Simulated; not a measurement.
The numbers below are computed, except where a source is named.
No48+, 54 electrons, occupied as [Xe] (not the ground configuration). Code: a radial shooting solver on a logarithmic mesh with Libxc functionals. Model: scalar-relativistic Kohn-Sham, r2SCAN, spin-polarised, spherical densities, finite nucleus; meta-GGA in the generalised Kohn-Sham scheme; Fermi nuclear charge, rms radius 5.9 fm (estimated from 0.836 A^(1/3) + 0.57 fm).

Radial electron density D(r) = 4 pi r^2 rho(r):

```
   r/bohr * D(r) (the largest magnitude, 208, reaches the edge; | marks zero)
 0.001373 |              *
 0.001773 |                  *
 0.002272 |                       *
 0.002935 |                            *
 0.003791 |                                 *
 0.004897 |                                     *
 0.006326 |                                       *
 0.008171 |                                       *
  0.01056 |                                    *
  0.01363 |                                  *
  0.01761 |                                    *
  0.02275 |                                           *
  0.02916 |                                                   *
  0.03766 |                                                      *
  0.04865 |                                                *
  0.06284 |                                           *
  0.08118 |                                               *
   0.1049 |                                                   *
   0.1355 |                                     *
    0.175 |                       *
    0.226 |                          *
    0.292 |                      *
   0.3771 |            *
   0.4833 |        *
   0.6243 |   *
   0.8064 |*
    1.042 *
    1.346 *
```

D(r) has 4 maxima, at r = 0.00685, 0.0359, 0.0992, 0.243 bohr, and minima at 0.0144, 0.0639, 0.184 bohr, inside which lie 1.80, 10.72, 28.82 electrons.

Cost: the run behind this took 0.23 s on one thread (processor not recorded).
